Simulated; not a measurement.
Results of a calculation; reference values are marked as such.
Removal energies from the meitnerium ion Mt23+, [Hg] 5f(5/2: 6, 7/2: 0), by Delta-SCF beside the eigenvalue of the level emptied. Code: a radial shooting solver on a logarithmic mesh with Libxc functionals. Model: Dirac Kohn-Sham, PBE, spin-unpolarised, spherical densities, finite nucleus; Fermi nuclear charge, rms radius of each element as measured or else 0.836 A^(1/3) + 0.57 fm. Sub-shells are occupied by j as written (lower j first in brackets).

| removed from | final configuration | Delta-SCF (eV) | -eigenvalue (eV) |
|---|---|---|---|
| 5f5/2 | [Hg] 5f(5/2: 5, 7/2: 0) | 571.80 | 554.98 |
| 6s1/2 | [Xe] 4f14 5d10 5f(5/2: 6, 7/2: 0) 6s1 | 587.91 | 574.89 |
| 5d5/2 | [Xe] 4f14 5d(3/2: 4, 5/2: 5) 5f(5/2: 6, 7/2: 0) 6s2 | 753.31 | 735.36 |
| 5d3/2 | [Xe] 4f14 5d(3/2: 3, 5/2: 6) 5f(5/2: 6, 7/2: 0) 6s2 | 782.27 | 763.83 |

Cost: 5 timed runs behind this needed 0.18 to 0.2 s of wall time each (median 0.19 s), on one thread (processor not recorded).
